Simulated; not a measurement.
Values are calculated unless marked as measured or tabulated.
Mc, 115 electrons, occupied as [Rn] 5f14 6d10 7s2 7p3 (a chosen configuration; the ground configuration is not known). Code: a radial shooting solver on a logarithmic mesh with Libxc functionals. Model: non-relativistic Kohn-Sham, RPBE, spin-polarised, spherical densities, point nucleus; open shells are filled with parallel spins first (spin-orbit coupling, left out, can overturn this in heavy ions); relativity is left out, which matters for an element this heavy.

Radial electron density D(r) = 4 pi r^2 rho(r):

r (bohr),D(r) (e/bohr),spin D(r)
0.0009797,10.65,-0.0000190
0.00115,14.10,-0.0000247
0.001349,18.55,-0.0000316
0.001596,24.53,-0.0000400
0.001873,31.70,-0.0000487
0.002198,40.52,-0.0000565
0.002579,51.13,-0.0000609
0.003027,63.55,-0.0000567
0.003581,78.37,-0.0000332
0.004202,93.70,0.0000236
0.004931,109.4,0.000140
0.005787,124.3,0.000354
0.006845,137.6,0.000749
0.008033,146.5,0.00137
0.009427,150.6,0.00233
0.01106,150.0,0.00374
0.01298,146.2,0.00566
0.01536,142.3,0.00820
0.01802,143.2,0.0109
0.02115,152.4,0.0133
0.02482,170.6,0.0145
0.02912,194.0,0.0134
0.03445,215.1,0.00922
0.04043,223.2,0.00302
0.04744,217.1,-0.00250
0.05568,204.3,-0.00308
0.06534,198.8,0.00417
0.07729,209.2,0.0172
0.0907,225.1,0.0248
0.1064,226.6,0.0186
0.1249,205.0,0.00313
0.1466,178.0,-0.00172
0.1734,171.4,0.0185
0.2035,182.2,0.0411
0.2388,176.7,0.0331
0.2802,138.1,0.00433
0.3288,92.68,0.00914
0.389,75.08,0.0610
0.4565,82.68,0.0781
0.5357,83.27,0.0253
0.6286,65.36,-0.00412
0.7377,43.36,0.0793
0.8727,30.35,0.198
1.024,25.71,0.174
1.202,21.44,0.0223
1.41,15.37,-0.0511
1.668,9.299,0.149
1.958,5.545,0.562
2.297,3.644,0.986
2.696,2.672,1.22
3.164,1.946,1.16
3.743,1.230,0.852
4.392,0.6641,0.503
5.154,0.2971,0.241
6.048,0.1123,0.0974
7.098,0.03567,0.0327
8.396,0.008103,0.00773
9.853,0.001434,0.00140
11.56,0.0001798,0.000178

D(r) has 5 maxima, at r = 0.00997, 0.0408, 0.0998, 0.215, 0.498 bohr, and minima at 0.0164, 0.0643, 0.165, 0.389 bohr, inside which lie 1.88, 11.38, 31.88, 61.97 electrons.

Time and hardware: the calculation behind this took 0.28 s of wall time on one thread (processor not recorded).
